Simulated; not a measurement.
`FB(F)C(F)(F)F` → `F[B]F`• + `F[C](F)F`•  (homolysis of the B–C bond)

Calculated with an electronic-structure code (gas phase, PBE0-D4/def2-TZVP geometries, no zero-point term in ΔE). CBS: MP2 limit from def2 TZ/QZ plus the TZ coupled-cluster correction, frozen cores. This one scheme is used for every species. Functionals use def2-TZVPP. B3LYP here is the variant with VWN-RPA as its local correlation; programs differ in this. HSE06 is defined as in plane-wave codes. No spin–orbit coupling; open shells (•) take unrestricted orbitals.

(1) What is ΔE at CCSD(T)/CBS? (Best estimate.)

(2) What do these levels give: B3LYP-D4, r2SCANh-D4, HSE06-D4, ωB97M-V, B2PLYP, BHLYP, CAM-B3LYP, RPA@PBE/def2-TZVPP, MP2/def2-SVP, SCS-MP2/def2-TZVPP, SCS-MP2/def2-QZVPP, HF/CBS(def2)? (Best estimate.)

Largest T1 diagnostic among the species: 0.015.

Answers

(1) Computed: +4.58 eV.

(2) Computed: B3LYP-D4 4.34, r2SCANh-D4 4.19, HSE06-D4 4.34, ωB97M-V 4.65, B2PLYP 4.36, BHLYP 4.28, CAM-B3LYP 4.37, RPA@PBE/def2-TZVPP 4.36, MP2/def2-SVP 4.54, SCS-MP2/def2-TZVPP 4.56, SCS-MP2/def2-QZVPP 4.62, HF/CBS(def2) 3.35 eV.

From PBE to PBE0 (25 % exact exchange), in def2-TZVPP and without D4, ΔE moves by +0.04 eV. In def2-TZVPP, CCSD(T) changes the Hartree–Fock value by +1.13 eV (the triples alone add +0.06 eV) and MP2 changes it by +1.15 eV; breaking electron pairs costs correlation energy, which Hartree–Fock lacks. At CCSD(T), def2-SVP lies −0.06 eV from the extrapolated value and def2-TZVPP −0.08 eV.

Wall-clock times of runs on species here (3 to 7 atoms): CCSD(T)/def2-SVP single point (3 runs), 1.3 to 6.5 s each on 2 to 4 threads; r2SCANh-D4/def2-TZVPP single point (3 runs), 1.8 to 3.6 s each on 2 to 4 threads; MP2/def2-QZVPP single point (2 runs), 6.5 to 13 s each on 2 to 4 threads; CCSD(T)/def2-QZVPP single point, 26 s on 2 threads. The processor was Arm Neoverse V2 (where recorded). Some hosts were shared with other jobs. The program was a development build.
